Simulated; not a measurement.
A saddle search, step by step

C₂H₇AlS, closed shell, HF/6-31G. Settings; a guess of the unstable mode was typed too, and convergence needs a confirmed negative curvature besides the force tolerance:

```yaml
hamiltonian: {xc: hf}
saddle:
  f_tol: 0.1
  max_steps: 40
```

Start:

Al1  (0.060, -0.405, -0.683)
C2  (0.593, 1.430, 0.199)
S3  (0.915, -0.108, -2.518)
H4  (0.989, 0.953, -1.106)
C5  (-1.068, -1.522, 0.494)
H6  (1.296, 2.251, -0.142)
H7  (1.124, 0.939, 1.051)
H8  (-0.335, 1.833, 0.511)
H9  (-2.087, -1.086, 0.819)
H10  (-0.485, -1.741, 1.440)
H11  (-1.206, -2.516, 0.031)
(Å)

| step | energy less the last (meV) | largest force component (eV/Å) |
| --- | --- | --- |
| 1 | 547.0 | 3.245 |
| 2 | 160.1 | 1.918 |
| 3 | 76.1 | 1.134 |
| 4 | 28.3 | 0.626 |
| 5 | 4.2 | 0.147 |
| 6 | 5.6 | 0.221 |
| 7 | 1.4 | 0.079 |
| 8 | 0.1 | 0.008 |
| 9 | 0.1 | 0.011 |
| 10 | 0.0 | 0.005 |

Step 4, positions (Å) and forces (eV/Å):

```csv
atom,x,y,z,Fx,Fy,Fz
Al1,-0.003,-0.434,-0.654,-0.460,-0.585,0.478
C2,0.656,1.416,0.195,-0.070,0.123,-0.005
S3,0.931,-0.083,-2.537,0.308,0.142,-0.626
H4,0.972,1.022,-1.167,0.056,0.158,0.082
C5,-1.067,-1.578,0.533,0.194,0.095,-0.177
H6,1.284,2.251,-0.103,-0.020,0.119,-0.017
H7,1.145,0.997,1.070,0.015,-0.006,0.098
H8,-0.310,1.839,0.477,0.192,-0.014,-0.045
H9,-2.014,-1.104,0.757,-0.148,-0.047,0.071
H10,-0.549,-1.763,1.463,0.042,0.025,0.183
H11,-1.250,-2.536,0.062,-0.109,-0.012,-0.043
```

Step 6, positions (Å) and forces (eV/Å):

| atom | x | y | z | Fx | Fy | Fz |
| --- | --- | --- | --- | --- | --- | --- |
| Al1 | -0.014 | -0.459 | -0.655 | 0.126 | 0.083 | -0.096 |
| C2 | 0.666 | 1.418 | 0.193 | -0.063 | -0.110 | 0.221 |
| S3 | 0.953 | -0.042 | -2.564 | -0.041 | 0.067 | 0.167 |
| H4 | 0.993 | 1.034 | -1.184 | 0.001 | -0.149 | -0.153 |
| C5 | -1.078 | -1.588 | 0.538 | -0.003 | -0.120 | 0.041 |
| H6 | 1.289 | 2.255 | -0.125 | -0.104 | 0.019 | 0.044 |
| H7 | 1.144 | 1.029 | 1.091 | 0.094 | -0.023 | -0.080 |
| H8 | -0.298 | 1.832 | 0.482 | 0.023 | 0.143 | -0.114 |
| H9 | -2.032 | -1.123 | 0.770 | 0.044 | -0.047 | -0.004 |
| H10 | -0.559 | -1.776 | 1.474 | -0.009 | 0.088 | -0.005 |
| H11 | -1.268 | -2.552 | 0.075 | -0.068 | 0.050 | -0.021 |

Step 9, positions (Å) and forces (eV/Å):

```json
{"atom": "Al1", "x": "-0.005", "y": "-0.469", "z": "-0.666", "Fx": "-0.006", "Fy": "-0.006", "Fz": "0.011"}
{"atom": "C2", "x": "0.661", "y": "1.412", "z": "0.197", "Fx": "0.001", "Fy": "0.004", "Fz": "0.002"}
{"atom": "S3", "x": "0.968", "y": "-0.040", "z": "-2.559", "Fx": "0.005", "Fy": "0.001", "Fz": "-0.009"}
{"atom": "H4", "x": "0.993", "y": "1.024", "z": "-1.172", "Fx": "0.000", "Fy": "0.002", "Fz": "0.000"}
{"atom": "C5", "x": "-1.076", "y": "-1.588", "z": "0.534", "Fx": "-0.002", "Fy": "0.002", "Fz": "-0.001"}
{"atom": "H6", "x": "1.254", "y": "2.268", "z": "-0.121", "Fx": "-0.001", "Fy": "0.000", "Fz": "0.000"}
{"atom": "H7", "x": "1.169", "y": "1.021", "z": "1.077", "Fx": "0.002", "Fy": "-0.001", "Fz": "-0.001"}
{"atom": "H8", "x": "-0.305", "y": "1.821", "z": "0.485", "Fx": "-0.002", "Fy": "-0.002", "Fz": "-0.001"}
{"atom": "H9", "x": "-2.019", "y": "-1.106", "z": "0.773", "Fx": "0.000", "Fy": "0.001", "Fz": "0.000"}
{"atom": "H10", "x": "-0.552", "y": "-1.767", "z": "1.469", "Fx": "0.002", "Fy": "-0.001", "Fz": "-0.001"}
{"atom": "H11", "x": "-1.293", "y": "-2.548", "z": "0.078", "Fx": "0.000", "Fy": "0.001", "Fz": "0.000"}
```

Last step (10):

Al1  (0.000, -0.473, -0.665)
C2  (0.659, 1.411, 0.196)
S3  (0.981, -0.045, -2.555)
H4  (0.996, 1.023, -1.171)
C5  (-1.076, -1.587, 0.534)
H6  (1.236, 2.277, -0.127)
H7  (1.179, 1.028, 1.071)
H8  (-0.310, 1.807, 0.493)
H9  (-2.011, -1.093, 0.784)
H10  (-0.547, -1.779, 1.463)
H11  (-1.311, -2.541, 0.073)
(Å)

The run took about 3.2 min on 4 CPU threads of an Intel Xeon (shared host).
